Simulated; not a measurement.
A geometry optimisation was started from the structure below. [digermane]+, multiplicity 4.

```xyz
8

Ge    -1.1735     0.1074    -0.0090
Ge     1.1880    -0.1041     0.0117
H     -1.8132    -0.6880    -1.1043
H     -1.6513     1.5520    -0.2499
H     -1.8166    -0.3112     1.2710
H      1.6383    -1.4708     0.5322
H      1.8529     0.8678     0.8788
H      1.7755     0.0468    -1.3305
```
Charge +1, spin multiplicity 4.

Method: PBE/def2-TZVP, unrestricted.

After 33 energy evaluations the energy has fallen by 4.81 eV and it ends as a complex of Ge2H5 + H (closest contact Ge1···H4 3.3 Å, total charge +1). Against the intended bonding: No longer counted as bonds: Ge1–H4 (1.54 → 3.28 Å). The end point (Cs): minimum of the loosely bound pieces.

Final geometry:
```xyz
8

Ge    -0.7688     0.8272    -0.2074
Ge     1.6397    -0.6300     0.0830
H     -1.2768    -0.2008    -1.2686
H     -3.9740     1.5326    -0.2212
H     -1.0732     0.6452     1.3146
H      1.1075    -1.9874     0.5613
H      2.2685     0.3108     1.1221
H      2.0773    -0.4978    -1.3838
```

At this level the state lies 3.62 eV above the end found at multiplicity 2. At the end point <S²> = 3.75. Which piece holds the charge and spin is not read from the run. Distances between the pieces and their soft modes are only loosely converged. Bonds are judged by distance (1.2 times the sum of covalent radii, 1.32 for bridging hydrogen, 1.5 where pieces are held stiffly; atoms across a flat four-ring of two O, N, S or halogen bridges, and doubly bridged s-block atoms, are not joined).
